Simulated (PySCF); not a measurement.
The numbers are results of PBE-D3(BJ)/def2-TZVP // B3LYP-D3(BJ)/def2-TZVP (PySCF 2.14.0), not measurements. Isolated molecules, 0 K electronic values unless said otherwise. One relaxed conformer stands for a flexible species; it need not be the lowest. Delta-SCF ions had no search for a lower state. Excitations are Tamm–Dancoff values on a coarser integration grid. The basis has no diffuse functions, so Rydberg states are missing or too high.

Reference species (SMILES): `C(#N)C(C)=O` (neutral, multiplicity 1).

HOMO: -7.07 eV
S1 excitation (TDA): 3.75 eV
vertical ionisation energy (Delta-SCF): 10.83 eV
S1 oscillator strength: 0.000

After one change: the HOMO goes up by 0.95 eV; the S1 excitation (TDA) increases by 1.01 eV; the vertical ionisation energy (Delta-SCF) falls by 1.55 eV; the S1 oscillator strength hardly moves.

Name the change that produced these shifts. The new species is one of these.
(A) `CSC(C)=O` (C–S–C–O torsion 0°)
(B) `C=CC(C)=O` (C–C–C–O torsion 0°)
(C) `BC(C)=O`
(D) `C#CC(C)=O`

A, `CSC(C)=O` (C–S–C–O torsion 0°)
